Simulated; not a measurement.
Reactions of `N=C=C[SiH3]`.

Computed with an electronic-structure code on PBE0-D4/def2-TZVP structures; ΔE is electronic, products minus reactants. CCSD(T)/CBS is the MP2 limit (def2-TZVPP, def2-QZVPP) plus CCSD(T) − MP2 in def2-TZVPP, frozen cores. This one scheme is used for every species, atoms too. Functionals use def2-TZVPP. B3LYP here is the variant with VWN-RPA as its local correlation; programs differ in this. No spin–orbit coupling; open shells (•) take unrestricted orbitals. Spin–orbit coupling would lower the free atoms: a little for C, Si. Elements past krypton have def2 core potentials. For In outer-core shells are correlated without core-valence functions, so the limit isn't a true one: a few kJ/mol of doubt a bond, and 10 to 20 or more in all where bonds break to atoms. Each species was taken in one conformer, which may not be the lowest.

```tsv
reaction	B3LYP-D4 (kJ/mol)	ωB97M-V (kJ/mol)
`N=C=C[SiH3]` + `C[O][InH][CH3]` → `[CH3][InH][O][SiH3]` + `CC=C=N`	-142	-145
`N=C=C[SiH3]` → 2 C• + 5 H• + N• + Si•	3392	3383
`N=C=C[SiH3]` + `CNCS` → `CNCS[SiH3]` + `C=C=N`	-48	-44
`N=C=C[SiH3]` + H₂ → `C=C=N` + SiH₄	-1	-1
`N=C=C[SiH3]` + `BO` → `BO[SiH3]` + `C=C=N`	-60	-58
`N=C=C[SiH3]` + `FC1NCO1` → `FC1OCN1[SiH3]` + `C=C=N`	-30	-27
`N=C=C[SiH3]` + `OB(O)Cl` → `OB(Cl)O[SiH3]` + `C=C=N`	-68	-66
`N=C=C[SiH3]` → `C#CN[SiH3]`	43	38
`N=C=C[SiH3]` → `C=C=N` + `[SiH2]`	253	252
```

Q: Give the CCSD(T)/CBS values in the same order. (Estimate.)

A: the program gave: -150, 3357, -45, 2, -59, -27, -67, 29, 258 kJ/mol.

Largest T1 diagnostic: 0.015, for `C[O][InH][CH3]`.

Wall-clock times of runs on species here (2 to 14 atoms): PBE0-D4/def2-TZVPP single point (17 runs), 0.05 to 10 s each on 2 to 4 threads; PBE0-D4/def2-TZVP vibrational analysis (15 runs), 0.15 s to 4 min each on 2 to 4 threads, plus one NVIDIA H100 GPU for one of the runs. They ran on various AMD EPYC, Arm Neoverse and Intel Xeon processors (where recorded). Some hosts and some GPUs were shared, so the times are rough. The program was a development build.
